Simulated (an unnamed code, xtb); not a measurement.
PBE against PBE0 for GeH2(OH)2, multiplicity 1. Each level is taken at its own relaxed geometries (xtb for GFN2-xTB; the unnamed code for the rest; where no basis is named, def2-TZVP; correlated levels with the program's default frozen cores; DFT functionals carry a dispersion term only where D3 is named).

The structure compared is the lowest at PBE0 among those that both levels reach and that pass the checks made (modes over 15 cm⁻¹, clear bonding, no singlet with degenerate open orbitals and, where defined, T1 under 0.022 for singlets or 0.03 for open shells and <S²> within 0.1 of the pure value). Its geometry at PBE0:

```xyz
7

Ge    -0.3574    -0.3574     0.0000
O      1.3213    -0.5951     0.5269
H      1.5514    -0.0546     1.2864
O     -0.5951     1.3213    -0.5269
H     -0.0546     1.5514    -1.2864
H     -1.3473    -0.5182     1.1596
H     -0.5182    -1.3473    -1.1596
```
Charge 0, spin multiplicity 1.

```json
[
 {"quantity": "mean Ge–H bond (Å)", "GFN2-xTB": "1.493", "PBE": "1.545", "PBE0": "1.533", "MP2": "1.523", "PBE − PBE0": "+0.012"},
 {"quantity": "mean O–Ge bond (Å)", "GFN2-xTB": "1.738", "PBE": "1.800", "PBE0": "1.776", "MP2": "1.776", "PBE − PBE0": "+0.025"},
 {"quantity": "mean O–H bond (Å)", "GFN2-xTB": "0.955", "PBE": "0.972", "PBE0": "0.960", "MP2": "0.965", "PBE − PBE0": "+0.012"},
 {"quantity": "highest mode (cm⁻¹)", "GFN2-xTB": "3643", "PBE": "3726", "PBE0": "3895", "MP2": "3844", "PBE − PBE0": "-169"},
 {"quantity": "harmonic zero-point energy (kcal/mol)", "GFN2-xTB": "24.77", "PBE": "26.25", "PBE0": "27.31", "MP2": "27.56", "PBE − PBE0": "-1.05"}
]
```

The ab initio and DFT runs are restricted. MP2 started from a stationary point reached with PBE0/def2-TZVP. Only some starts were tried; other isomers or loose complexes may lie lower. Modes are matched by rank, not by symmetry. 

PBE0 is itself an approximate functional, so these are differences between two approximations. Differences are taken before rounding.
Bonds are judged by distance (1.2 times the sum of covalent radii, 1.32 for bridging hydrogen, 1.5 where pieces are held stiffly; atoms across a flat four-ring of two O, N, S or halogen bridges, and doubly bridged s-block atoms, are not joined).
